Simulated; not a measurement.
Strength of the Si–Ge bond: SiH2(CH3)(GeH3) → SiH2(CH3) + GeH3

Species: SiH2(CH3)(GeH3), singlet; SiH2(CH3), doublet; GeH3 `[GeH3]`, doublet. 

Shapes, held fixed at every level: PBE0-D4/def2-TZVP. Programs: an electronic-structure code. The zero-point and thermal change to 298 K, harmonic and unscaled (PBE0-D4/def2-TZVP), is -10.9 kJ/mol.

```
             level                    kind  ΔH(298 K) (kJ/mol)  less CCSD(T)/def2-TZVPP core time (sum over the molecules)
 PBE-D4/def2-TZVPP                     GGA              +300.9                     -5.9                               15 s
PBE0-D4/def2-TZVPP           global hybrid              +302.4                     -4.4                               16 s
wB97M-V/def2-TZVPP  range-separated hybrid              +310.8                     +4.0                               64 s
 B2PLYP/def2-TZVPP           double hybrid              +296.4                    -10.4                               26 s
     CCSD/def2-SVP   coupled cluster or CI              +282.3                    -24.5                                  –
   CCSD/def2-TZVPP   coupled cluster or CI              +300.0                     -6.8                                  –
CCSD(T)/def2-TZVPP   coupled cluster or CI              +306.8                      0.0                              6 min
```

The highest level, CCSD(T)/def2-TZVPP, gives ΔH(298 K) = +306.8 kJ/mol; the levels span +282.3 to +310.8. The column of differences is taken from that level and isn't an error. No measured value is set beside it here. Open shells run unrestricted unless RO is named. Relativity is left out for Ge unless named. Correlated rows may include outer-core shells of Ge, which these sets cover unevenly. Core time is wall time times threads, on shared x86 and Arm servers, and rough.

Timing: 21 timed runs behind this (inputs of 4 to 11 atoms) needed 0.7 to 82 s of wall time each (median 3.2 s), on 2 to 4 threads of Arm Neoverse V2 (where recorded). Among them: PBE-D4/def2-TZVPP single point (3 runs), 0.7 to 3.4 s each; CCSD(T)/def2-SVP single point (3 runs), 0.75 to 2.9 s each; wB97M-V/def2-TZVPP single point (3 runs), 2.7 to 13 s each; PBE0-D4/def2-TZVP vibrational analysis (3 runs), 6.5 to 82 s each. Each time covers all that its run computed. Some hosts were shared with other jobs. The program was a development build.
